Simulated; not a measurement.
Reactions of `CCC(C)C(=O)O`.

Computed with an electronic-structure code on PBE0-D4/def2-TZVP structures; ΔE is electronic, products minus reactants. CBS: MP2 limit from def2 TZ/QZ plus the TZ coupled-cluster correction, frozen cores. This one scheme is used for every species. DFT in def2-TZVPP. For Br outer-core shells are correlated without core-valence functions, which leaves a few kJ/mol of doubt a bond. Scalar relativity is left out up to krypton. One conformer a species, not always the lowest.

| reaction | PBE-D4 (eV) | B2PLYP (eV) | r2SCAN-D4 (eV) | CCSD(T)/CBS(def2) (eV) |
| --- | --- | --- | --- | --- |
| `CCC(C)C(=O)O` + `NCF` → `CCNCF` + `CCC(=O)O` | 0.24 | 0.23 | 0.25 | 0.30 |
| `CCC(C)C(=O)O` + `BNC` → `BN(C)CC` + `CCC(=O)O` | 0.19 | 0.21 | 0.21 | 0.24 |
| `CCC(C)C(=O)O` + HCl → `CCC(C)Cl` + `O=CO` | 0.31 | 0.32 | 0.36 | 0.38 |
| `CCC(C)C(=O)O` + `C[SiH3]` → `C[SiH2]C(=O)O` + `CCCC` | -0.06 | -0.04 | 0.00 | 0.02 |
| `CCC(C)C(=O)O` + `CC(C)C` → `CC(C)(C)C(=O)O` + `CCCC` | 0.01 | 0.00 | -0.01 | -0.01 |
| `CCC(C)C(=O)O` + `[OH][Al]([F])[Br]` → `C[O][Al]([F])[Br]` + `CCCC(=O)O` | 0.60 | 0.58 | 0.62 | 0.68 |
| `CCC(C)C(=O)O` + `CNN` → `CNNC` + `CCCC(=O)O` | 0.26 | 0.28 | 0.28 | 0.33 |

Largest T1 diagnostic: 0.016, for `O=CO`.

Wall-clock times of runs on species here: PBE0-D4/def2-TZVP vibrational analysis (16 runs), 1.5 s to 17 min each. They ran on 2 to 4 threads of various AMD EPYC, Arm Neoverse and Intel Xeon processors (where recorded). Some shared hosts; development build.
